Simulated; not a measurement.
Po82+, configuration [He]. Method: scalar-relativistic Kohn-Sham, PBEsol, spin-polarised, spherical densities, finite nucleus; Fermi nuclear charge, rms radius 5.5628 fm; computed with a radial shooting solver on a logarithmic mesh with Libxc functionals.

Radial electron density D(r) = 4 pi r^2 rho(r):

```
   r/bohr * D(r) (the largest magnitude, 100, reaches the edge; | marks zero)
 0.001151 |       *
 0.001257 |        *
 0.001384 |         *
 0.001523 |           *
 0.001663 |            *
 0.001831 |              *
 0.002015 |                *
   0.0022 |                 *
 0.002422 |                    *
 0.002666 |                      *
 0.002911 |                         *
 0.003205 |                           *
 0.003528 |                              *
 0.003852 |                                 *
  0.00424 |                                    *
 0.004668 |                                       *
 0.005097 |                                          *
  0.00561 |                                             *
 0.006176 |                                                *
 0.006744 |                                                  *
 0.007423 |                                                    *
 0.008171 |                                                     *
 0.008923 |                                                      *
 0.009822 |                                                      *
  0.01081 |                                                     *
  0.01181 |                                                    *
    0.013 |                                                 *
  0.01431 |                                              *
  0.01562 |                                          *
   0.0172 |                                      *
  0.01893 |                                 *
  0.02067 |                            *
  0.02275 |                       *
  0.02504 |                  *
  0.02735 |              *
   0.0301 |          *
  0.03314 |       *
  0.03618 |    *
  0.03983 |  *
  0.04384 | *
  0.04788 |*
   0.0527 |*
  0.05801 *
  0.06335 *
  0.06973 *
  0.07676 *
  0.08382 *
  0.09226 *
   0.1016 *
   0.1109 *
```

D(r) has 1 maximum, at r = 0.00944 bohr.

Timing: the run behind this took 0.06 s on one thread (processor not recorded).
